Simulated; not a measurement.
Results of a calculation; reference values are marked as such.
Md+, configuration [Rn] 5f13 7s0.5 6f0.5 (fractional occupations, a model configuration).

Code: a radial shooting solver on a logarithmic mesh with Libxc functionals. Model: non-relativistic Kohn-Sham, LDA (Slater exchange, Perdew-Wang correlation), spin-polarised, spherical densities, point nucleus; open shells are filled with parallel spins first (spin-orbit coupling, left out, can overturn this in heavy ions); relativity is left out, which matters for an element this heavy.

Energy parts (eV):
| part | energy |
|---|---|
| total | -871428.50 |
| kinetic | 871209.84 |
| electron-nucleus | -2068047.09 |
| Hartree | 338929.09 |
| exchange-correlation | -13520.33 |

Orbitals (lengths in bohr, moments of r in powers of bohr; r(max) is where P^2 peaks):
1s up: occ. 1; eigenvalue (eV) -121883.3; r(max) 0.009943
1s down: occ. 1; eigenvalue (eV) -121883.3; r(max) 0.009943
2s up: occ. 1; eigenvalue (eV) -21545.27; r(max) 0.05365
2s down: occ. 1; eigenvalue (eV) -21545.24; r(max) 0.05365
2p up: occ. 3; eigenvalue (eV) -20916.63; r(max) 0.04146
2p down: occ. 3; eigenvalue (eV) -20916.61; r(max) 0.04146
3s up: occ. 1; eigenvalue (eV) -5595.411; r(max) 0.1442
3s down: occ. 1; eigenvalue (eV) -5595.212; r(max) 0.1442
3p up: occ. 3; eigenvalue (eV) -5280.263; r(max) 0.1348
3p down: occ. 3; eigenvalue (eV) -5280.077; r(max) 0.1348
3d up: occ. 5; eigenvalue (eV) -4689.420; r(max) 0.1046
3d down: occ. 5; eigenvalue (eV) -4689.275; r(max) 0.1046
4s up: occ. 1; eigenvalue (eV) -1478.046; r(max) 0.3107
4s down: occ. 1; eigenvalue (eV) -1477.931; r(max) 0.3107
4p up: occ. 3; eigenvalue (eV) -1327.562; r(max) 0.3065
4p down: occ. 3; eigenvalue (eV) -1327.443; r(max) 0.3065
4d up: occ. 5; eigenvalue (eV) -1045.057; r(max) 0.2927
4d down: occ. 5; eigenvalue (eV) -1044.928; r(max) 0.2927
4f up: occ. 7; eigenvalue (eV) -649.3037; r(max) 0.2434
4f down: occ. 7; eigenvalue (eV) -649.1317; r(max) 0.2434
5s up: occ. 1; eigenvalue (eV) -325.5913; r(max) 0.6227
5s down: occ. 1; eigenvalue (eV) -324.9871; r(max) 0.6226
5p up: occ. 3; eigenvalue (eV) -263.7860; r(max) 0.6369
5p down: occ. 3; eigenvalue (eV) -263.1697; r(max) 0.6368
5d up: occ. 5; eigenvalue (eV) -153.6665; r(max) 0.6710
5d down: occ. 5; eigenvalue (eV) -153.0316; r(max) 0.6708
5f up: occ. 7; eigenvalue (eV) -23.1619; r(max) 0.7749
5f down: occ. 6; eigenvalue (eV) -22.5691; r(max) 0.7748
6s up: occ. 1; eigenvalue (eV) -48.0296; r(max) 1.346
6s down: occ. 1; eigenvalue (eV) -47.6637; r(max) 1.347
6p up: occ. 3; eigenvalue (eV) -31.4127; r(max) 1.478
6p down: occ. 3; eigenvalue (eV) -31.0978; r(max) 1.480
6f up: occ. 0.5; eigenvalue (eV) -2.1574; r(max) 8.415
6f down: occ. 0; eigenvalue (eV) -1.8914; r(max) 9.196
7s up: occ. 0.5; eigenvalue (eV) -9.3670; r(max) 3.523
7s down: occ. 0; eigenvalue (eV) -8.8230; r(max) 3.503

The highest occupied level is 6f up at -2.157 eV. The configuration is held as typed, so some empty levels lie below it. Summed over all electrons, <r^2> = 111.7 bohr^2, which gives a Langevin (diamagnetic) susceptibility term of -88.4 x 10^-6 cm^3/mol. Spin moment in Bohr magnetons: 2. Virial ratio -V/T = 2.00025. The spin density at the nucleus is 6.486 e/bohr^3 (1s 0.012, 2s -0.108, 3s -0.124, 4s -0.116, 5s -0.434, 6s 0.660, 7s 6.596). The density falls to 0.001 e/bohr^3 at r = 4.08 bohr.

Timing: the run behind this took 0.38 s (wall time) on one thread (processor not recorded).
